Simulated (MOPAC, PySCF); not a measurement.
[Ta(CH3)5], neutral singlet in the gas phase. 

Cartesian coordinates (Å):
```xyz
21

Ta    -0.2216    -0.0762    -0.0510
C     -0.1915     1.4563     1.5068
H     -0.8298     2.3057     1.1740
H      0.8107     1.8588     1.7606
H     -0.6419     1.0402     2.4352
C      0.3749     1.6263    -1.2851
H      0.3176     1.3308    -2.3565
H      1.3942     2.0185    -1.0900
H     -0.3505     2.4551    -1.1249
C      0.7348    -1.2444     1.5289
H      0.7659    -2.3112     1.2127
H      0.1094    -1.1835     2.4476
H      1.7666    -0.9351     1.7948
C     -2.2161    -0.7722    -0.4878
H     -2.2116    -1.8351    -0.8218
H     -2.6913    -0.1707    -1.2963
H     -2.8751    -0.7062     0.4081
C      1.2978    -1.0738    -1.2645
H      1.2539    -2.1695    -1.0763
H      2.3410    -0.7364    -1.0949
H      1.0518    -0.9061    -2.3375
```
Charge 0, multiplicity 1.

All levels are single points at this geometry (PBE-D3(BJ)/def2-SVP); Pople sets use spherical d functions. Orbital energies aren't observables, and empty levels follow the basis.

M06-2X/6-31G* (LANL2DZ on Ta) in PySCF gives HOMO (eV) = -8.23.

Question: Estimate the HOMO (eV) from each of these levels: B3LYP-D3(BJ)/def2-TZVP in PySCF; PBE-D3(BJ)/def2-TZVP in PySCF; TPSSh-D3(BJ)/def2-TZVP in PySCF; B3LYP/6-311+G** (LANL2DZ on Ta) in PySCF; B3LYP/6-31G* (LANL2DZ on Ta) in PySCF; B3LYP/LANL2DZ in PySCF; BP86/6-31G* (LANL2DZ on Ta) in PySCF; PBE/6-31G* (LANL2DZ on Ta) in PySCF; SVWN5/6-31G* (LANL2DZ on Ta) in PySCF; HF/6-31G* (LANL2DZ on Ta) in PySCF; PM6 in MOPAC; PM7 in MOPAC.

Answer: 
```tsv
level	HOMO (eV)
B3LYP-D3(BJ)/def2-TZVP in PySCF	-6.96
PBE-D3(BJ)/def2-TZVP in PySCF	-5.91
TPSSh-D3(BJ)/def2-TZVP in PySCF	-6.50
B3LYP/6-311+G** (LANL2DZ on Ta) in PySCF	-7.07
B3LYP/6-31G* (LANL2DZ on Ta) in PySCF	-6.81
B3LYP/LANL2DZ in PySCF	-6.87
BP86/6-31G* (LANL2DZ on Ta) in PySCF	-5.84
PBE/6-31G* (LANL2DZ on Ta) in PySCF	-5.74
SVWN5/6-31G* (LANL2DZ on Ta) in PySCF	-5.78
HF/6-31G* (LANL2DZ on Ta) in PySCF	-10.15
PM6 in MOPAC	-7.34
PM7 in MOPAC	-7.49
```
